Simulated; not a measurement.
Cost and result up the ladder for NbS(OEt)3 (C₆H₁₅NbO₃S) (26 atoms). Charge 0, multiplicity 1. Geometry: PBE-D4/def2-SVP.

```xyz
26

Nb    0.069    0.054   -0.257
S    -0.455   -0.234    1.845
O     1.482    1.301   -0.371
C     2.350    2.201    0.296
C     3.087    1.537    1.450
H     3.068    2.594   -0.459
H     1.754    3.069    0.662
H     3.750    2.268    1.956
H     2.368    1.139    2.194
H     3.713    0.696    1.085
O    -1.440    0.704   -1.187
C    -2.816    1.040   -1.191
C    -3.193    1.931   -0.016
H    -3.034    1.548   -2.158
H    -3.413    0.100   -1.175
H    -4.277    2.161   -0.040
H    -2.960    1.429    0.946
H    -2.634    2.889   -0.051
O     0.612   -1.602   -0.984
C     0.898   -2.974   -0.777
C    -0.248   -3.701   -0.088
H     1.111   -3.426   -1.773
H     1.832   -3.059   -0.174
H     0.011   -4.767    0.070
H    -0.463   -3.241    0.899
H    -1.170   -3.655   -0.703
```

The program on 2 threads of AMD EPYC 7R13 on a shared host and a share (18 GiB) of an NVIDIA H100 80GB HBM3. Times are rough, and most runs start from the orbitals of an earlier one. ωB97X-V/def2-TZVP serves as the yardstick here, not as an exact answer. Differences are given only for rows in sets of like size (and for xTB, whose basis is part of the method), since another set adds its own error. Binding counts from free atoms at the same level (Nb sextet, S triplet, O triplet, C triplet, H doublet; other spins of the atoms weren't run), without zero-point energy or a counterpoise term.

In the def2 sets Nb takes a core potential, while STO-3G treats all electrons; there is no spin–orbit coupling. B3LYP takes the VWN-RPA correlation. Correlated methods freeze 14 core orbitals; core or outer-core shells of Nb are correlated, in sets that lack core-valence functions. The rows differ in basis, and correlated rows in double-zeta sets carry the largest basis error. Single mean-field runs in def2-TZVP are fitted with def2-universal-jkfit.

Correlated methods converge slowly with the basis, most of all in double-zeta sets.

```csv
level,functions,wall time,binding energy per atom (eV),difference from ωB97X-V/def2-TZVP (eV),remarks
HF/STO-3G,96,5.5 s,3.72,–,–
HF/def2-TZVP,446,7 s,3.01,-1.25,–
MP2/def2-TZVP,446,7 s,4.21,-0.05,test for broken spin undecided
PBE-D4/def2-TZVP,446,7.5 s,4.36,0.10,–
PBE0-D4/def2-TZVP (with forces),446,8.5 s,4.25,-0.01,–
ωB97X-V/def2-TZVP,446,10 s,4.26,0.00,–
PBE-D4/def2-SVP,250,10 s,4.42,–,–
PBE0-D4/def2-SVP,250,10 s,4.30,–,–
r2SCAN-D4/def2-TZVP,446,12 s,4.26,0.00,–
B3LYP-D4/def2-TZVP (with forces),446,14 s,4.26,-0.01,–
CCSD(T)/def2-SVP,250,23 s,4.10,–,test for broken spin undecided
```
